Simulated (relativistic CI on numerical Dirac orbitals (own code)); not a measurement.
## Level scheme of Rn XXVI

Method of calculation: Dirac-Coulomb-Breit CI, KLI orbitals optimised for each configuration, QED by a radiative potential, unscaled Slater integrals (own radial code, finite nucleus).

Configuration list (outside the closed core [Kr]): 4d10.4f14.5s, 4d10.4f14.5p, 4d10.4f13.5s2, 4d10.4f14.5d, 4d10.4f12.5s.5p2, 4d10.4f13.5s.5p, 4d10.4f12.5s2.5p, 4d10.4f14.5f, 4d10.4f13.5p2, 4d10.4f14.5g, 4d10.4f12.5s.5d2, 4d10.4f12.5s2.5d, 4d10.4f13.5p.5d, 4d10.4f13.5s.5d, 4d10.4f14.6s, 4d10.4f12.5s.5p.5d, 4d10.4f12.5s2.5f, 4d10.4f12.5s.5f2, 4d10.4f13.5d2, 4d10.4f13.5p.5f, 4d10.4f14.6p, 4d9.4f14.5s2, 4d10.4f13.5s.5f, 4d10.4f13.5s.6s, 4d9.4f13.5s2.5p, 4d10.4f12.5s.5p.5f, 4d10.4f12.5s2.5g, 4d10.4f14.6d, 4d10.4f13.5s.6p, 4d9.4f14.5s.5p, 4d10.4f14.6f, 4d9.4f13.5s.5p2, 4d10.4f14.7s, 4d10.4f13.5s.5g, 4d10.4f12.5s.5p.5g, 4d10.4f13.5s.6d. Levels of other configurations are missing.

```
No.    Configuration  Term     J   E (eV)   %       Next component (%)              jj configuration (%)
 41      4f12(3H).5p   4G°   9/2  223.910  34                   31 4H°        4f5/2^5 4f7/2^7 5p1/2 (99)
 42      4f12(3F).5p   4G°   7/2  225.151  30                   25 2G°        4f5/2^5 4f7/2^7 5p1/2 (98)
 43      4f12(1G).5p   2H°   9/2  225.779  32                   24 2G°        4f5/2^5 4f7/2^7 5p1/2 (97)
 44      4f12(3F).5p   4F°   5/2  225.859  40                   29 4D°        4f5/2^5 4f7/2^7 5p1/2 (98)
 45      4f12(3F).5p   4G°   7/2  226.607  30                   29 2F°        4f5/2^5 4f7/2^7 5p1/2 (99)
 46      4f12(3P).5p   4P°   3/2  229.924  28                   21 4D°        4f5/2^5 4f7/2^7 5p1/2 (80)
 47      4f12(3P).5p   4D°   1/2  230.251  42                   40 2P°                4f7/2^6 5p1/2 (86)
 48      4f12(3F).5p   4G°   5/2  230.459  29                   26 2D°        4f5/2^5 4f7/2^7 5p1/2 (76)
 49      4f12(3H).5p   4I°   9/2  231.594  44                   38 2H°        4f5/2^4 4f7/2^8 5p1/2 (97)
 50      4f12(1I).5p   2K°  13/2  231.623  73                   25 2I°        4f5/2^5 4f7/2^7 5p1/2 (95)
 51      4f12(1I).5p   2H°  11/2  231.960  64                   32 2I°        4f5/2^5 4f7/2^7 5p1/2 (95)
 52      4f12(3P).5p   4P°   1/2  232.468  54                   28 4D°        4f5/2^5 4f7/2^7 5p1/2 (99)
 53      4f12(3H).5p   2G°   7/2  233.132  40                   24 4H°        4f5/2^4 4f7/2^8 5p1/2 (98)
 54      4f12(3P).5p   4D°   3/2  233.754  48                   29 2P°        4f5/2^5 4f7/2^7 5p1/2 (97)
 55     4f13.5p2(3P)   4F°   9/2  234.681  58                   27 4G°          4f7/2^7 5p1/2 5p3/2 (99)
 56     4f13.5p2(3P)   2F°   5/2  235.606  47                   32 4F°          4f7/2^7 5p1/2 5p3/2 (97)
 57     4f13.5p2(1D)   2P°   3/2  235.789  61                   20 2D°          4f7/2^7 5p1/2 5p3/2 (92)
 58     4f13.5p2(1D)   2H°  11/2  236.074  64                   31 4G°          4f7/2^7 5p1/2 5p3/2 (96)
 59     4f13.5p2(1D)   2D°   5/2  236.683  40  18 4d10.4f12.5s2.5p 2F°          4f7/2^7 5p1/2 5p3/2 (55)
 60     4f13.5p2(1D)   2D°   5/2  236.808  30  24 4d10.4f12.5s2.5p 2F°        4f5/2^4 4f7/2^8 5p1/2 (47)
 61     4f13.5p2(3P)   2G°   7/2  236.968  43                   18 4D°          4f7/2^7 5p1/2 5p3/2 (99)
 62      4f12(1D).5p   2D°   3/2  237.508  36                   27 2P°        4f5/2^4 4f7/2^8 5p1/2 (87)
 63     4f13.5p2(1D)   2F°   7/2  237.858  52                   37 4D°          4f7/2^7 5p1/2 5p3/2 (96)
 64     4f13.5p2(1D)   2G°   9/2  238.579  67                   22 4G°          4f7/2^7 5p1/2 5p3/2 (96)
 65     4f13.5p2(3P)   4F°   3/2  240.845  75                   19 2D°  4f5/2^5 4f7/2^8 5p1/2 5p3/2 (98)
 66     4f13.5p2(1D)   2P°   1/2  242.538  67                   29 4D°  4f5/2^5 4f7/2^8 5p1/2 5p3/2 (95)
 67     4f13.5p2(1D)   2H°   9/2  243.365  60                   20 2G°  4f5/2^5 4f7/2^8 5p1/2 5p3/2 (96)
 68     4f13.5p2(3P)   4G°   7/2  243.425  41                   31 2F°  4f5/2^5 4f7/2^8 5p1/2 5p3/2 (99)
 69     4f13.5p2(3P)   4G°   5/2  243.824  49                   19 2F°  4f5/2^5 4f7/2^8 5p1/2 5p3/2 (96)
 70     4f13.5p2(1D)   2D°   3/2  245.063  63                   30 4D°  4f5/2^5 4f7/2^8 5p1/2 5p3/2 (94)
 71     4f13.5p2(1D)   2G°   7/2  245.354  60                   14 4G°  4f5/2^5 4f7/2^8 5p1/2 5p3/2 (96)
 72     4f13.5p2(1D)   2F°   5/2  246.000  43                   24 2D°  4f5/2^5 4f7/2^8 5p1/2 5p3/2 (96)
 73      4f12(1S).5p   2P°   1/2  248.152  81                   13 4D°        4f5/2^4 4f7/2^8 5p1/2 (86)
 74      4f12(3H).5p   4I°  15/2  262.993  96                    3 2K°                4f7/2^6 5p3/2 (95)
 75      4f12(3H).5p   2G°   9/2  264.104  61                   29 4G°                4f7/2^6 5p3/2 (92)
 76      4f12(3F).5p   4G°  11/2  264.139  46                   43 2H°                4f7/2^6 5p3/2 (95)
 77      4f12(3H).5p   4H°  13/2  265.454  68                   28 2I°                4f7/2^6 5p3/2 (95)
 78      4f12(1G).5p   2G°   9/2  265.547  44                   41 4F°                4f7/2^6 5p3/2 (98)
 79      4f12(3F).5p   2F°   7/2  265.879  46                   23 4D°                4f7/2^6 5p3/2 (95)
 80  4d10.4f13.5s.5d   4P°   5/2  265.913  71                   21 4D°             4f7/2^7 5s 5d3/2 (93)
 81      4f12(1G).5p   2F°   5/2  266.283  43                   35 2D°                4f7/2^6 5p3/2 (95)
 82      4f12(3F).5p   4G°  11/2  266.709  45                   43 2H°                4f7/2^6 5p3/2 (95)
 83  4d10.4f13.5s.5d   2H°   9/2  268.145  46                   39 4H°             4f7/2^7 5s 5d3/2 (95)
 84  4d10.4f13.5s.5d   2P°   3/2  268.504  31                   24 4P°             4f7/2^7 5s 5d3/2 (86)
 85  4d10.4f13.5s.5d   4F°   7/2  268.643  30                   25 4D°             4f7/2^7 5s 5d3/2 (76)
```

Energies count from the lowest computed level; ° marks odd parity. Percentages are summed over parent terms; the parents shown are those of the largest component, closed shells are left out there. Filled j subshells are mostly left out of the jj labels.

The mean weight of the leading LS term, summed over parents, in these 45 levels is 50 %, and that of the leading jj configuration (from the same eigenvectors) 92 %, so jj coupling describes them better and the LS labels are nominal.

At this charge transitions that keep the count of f electrons are usually good to a few per cent. Levels that differ in their count of f electrons can be misplaced by several ten thousand cm⁻¹, since the correlation energy of f electrons is missing or only estimated; rates across such gaps can be off by orders of magnitude.

LS names give the leading component of a level, which can be under half, so a name can repeat, a term be missing and a line seem to break the LS rules.

Timing: the calculation behind this took 21 s of wall time on one thread (processor not recorded).
